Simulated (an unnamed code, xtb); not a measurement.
**Relative energy of two isomers of H4OSiSn**

Structure I: `O[SiH2][SnH]`, a singlet. Structure II: `[OH][Sn][SiH3]`, a singlet. Both are isolated molecules in the gas phase, relaxed with BLYP-D3(BJ)/def2-SVP; the shapes shown needn't be the lowest conformers.

I (Å):

```yaml
atoms:
  - { symbol: O, position_ang: [-0.0395, -1.0695, -1.3912] }
  - { symbol: Si, position_ang: [-0.0965, -0.1797, 0.0556] }
  - { symbol: Sn, position_ang: [-0.0855, 2.5040, -0.2941] }
  - { symbol: H, position_ang: [-0.9041, 2.1643, -1.8824] }
  - { symbol: H, position_ang: [-1.3534, -0.4736, 0.8600] }
  - { symbol: H, position_ang: [-0.5467, -0.6518, -2.1122] }
  - { symbol: H, position_ang: [1.0410, -0.7134, 0.8805] }
```

II (Å):

```xyz
7

O     0.1315   -3.2474   -2.2712
Si   -1.4317   -1.3350    0.1846
Sn   -1.2170   -1.7304   -2.5244
H     0.3633   -3.3869   -1.3296
H    -1.7224    0.0736    0.6378
H    -2.5391   -2.2031    0.7364
H    -0.1668   -1.7792    0.8839
```

Runs give these differences E(II) − E(I): GFN2-xTB +10.71 kcal/mol; HF/STO-3G −6.74 kcal/mol (at GFN2-xTB geometries); r2SCAN-D4/def2-SVP −1.16 kcal/mol (at GFN2-xTB geometries).

Q: Estimate which is lower in electronic energy at CCSD(T)/def2-TZVP, and by roughly how much.

A: Too close to call at this level: CCSD(T)/def2-TZVP gives E(II) − E(I) = +1.10 kcal/mol.

The same difference at several levels:

```tsv
level	geometry	E(II) − E(I) (kcal/mol)	departure from the last row (kcal/mol)	job, with rough time for the two
GFN2-xTB	GFN2-xTB	+10.71	+9.61	optimisation
HF/STO-3G	GFN2-xTB	−6.74	−7.84	single point, 1.1 s
r2SCAN-D4/def2-SVP	GFN2-xTB	−1.16	−2.26	single point, 4.4 s
BLYP-D3(BJ)/def2-SVP	BLYP-D3(BJ)/def2-SVP	−3.23	−4.32	optimisation, 56 s
HF/def2-TZVP	BLYP-D3(BJ)/def2-SVP	+6.66	+5.56	part of the CCSD(T) run
MP2/def2-TZVP	BLYP-D3(BJ)/def2-SVP	+0.77	−0.32	part of the CCSD(T) run
CCSD(T)/def2-TZVP	BLYP-D3(BJ)/def2-SVP	+1.10		single point, 98 s
```

As drawn, II has 1 O–Sn, 1 Si–H in place of 1 O–Si, 1 Sn–H.

HF/STO-3G, r2SCAN-D4/def2-SVP, BLYP-D3(BJ)/def2-SVP put the two in the other order. The largest departure from CCSD(T)/def2-TZVP is that of GFN2-xTB, 9.61 kcal/mol.

With harmonic frequencies from BLYP-D3(BJ)/def2-SVP (ideal gas, rigid rotor, one conformer each, 298.15 K, 1 atm): on the last row, ΔE + ΔZPE = +1.56 kcal/mol. A mode under 50 cm⁻¹ makes harmonic enthalpies and free energies unreliable, so none is given.

The correlated steps freeze 10 core orbitals; the filled d shell of Sn is correlated, in a basis made for valence electrons. Atoms past krypton carry core potentials in the def2 sets, other sets are all-electron and non-relativistic, and no spin–orbit term is included. Run with the unnamed code, xtb 6.7.1; the last row on 1 thread of Arm Neoverse V1 on a shared host.

Wall time of the runs with 7 atoms in the input: unnamed code (10 runs), 0.54 to 54 s each. They ran on one thread of Arm Neoverse V1. Each time covers all that its run computed. The machines were shared with other jobs. The unnamed code was a development build.
